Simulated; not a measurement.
Q: These are the eigenvalues of the occupied orbitals of an atom or ion with whole-number occupations (eV). Calculated with a radial shooting solver on a logarithmic mesh with Libxc functionals: scalar-relativistic Kohn-Sham, BLYP, spin-polarised, spherical densities, point nucleus.

| orbital | eigenvalue |
|---|---|
| 1s up | -193815.8 |
| 1s down | -193815.8 |
| 2s up | -39472.81 |
| 2s down | -39472.80 |
| 2p up | -29384.27 |
| 2p down | -29384.26 |
| 3s up | -10565.54 |
| 3s down | -10565.53 |
| 3p up | -7881.187 |
| 3p down | -7881.176 |
| 3d up | -6305.233 |
| 3d down | -6305.223 |
| 4s up | -3012.779 |
| 4s down | -3012.764 |
| 4p up | -2147.204 |
| 4p down | -2147.187 |
| 4d up | -1547.742 |
| 4d down | -1547.723 |
| 4f up | -991.0562 |
| 4f down | -991.0387 |
| 5s up | -779.0147 |
| 5s down | -778.9916 |
| 5p up | -491.9328 |
| 5p down | -491.9065 |
| 5d up | -273.9543 |
| 5d down | -273.9174 |
| 6s up | -139.9924 |
| 6s down | -139.9369 |
| 5f up | -74.7839 |
| 5f down | -74.7368 |
| 6p up | -63.5834 |
| 6p down | -63.4795 |
| 7s up | -11.7070 |
| 6d up | -10.4969 |
| 6d down | -10.0628 |
| 7p up | -2.2285 |

Which element is it, and in what charge state? The configuration may be excited. Open shells, if any, are filled with parallel spins first.

A: Z = 112, copernicium, charge 0: Cn in [Rn] 5f14 6d10 7s1 7p1. The list shows which subshells hold electrons but not how many an open one holds; the 1s level, -7122.6 hartree, gives Z - s = 119.4 by -(Z - s)^2/2, which with screening and relativity narrows Z to a few neighbours, and the depths of the outer levels then fix element, charge and occupations together.

Timing: the calculation behind this took 0.38 s of wall time on one thread (processor not recorded).
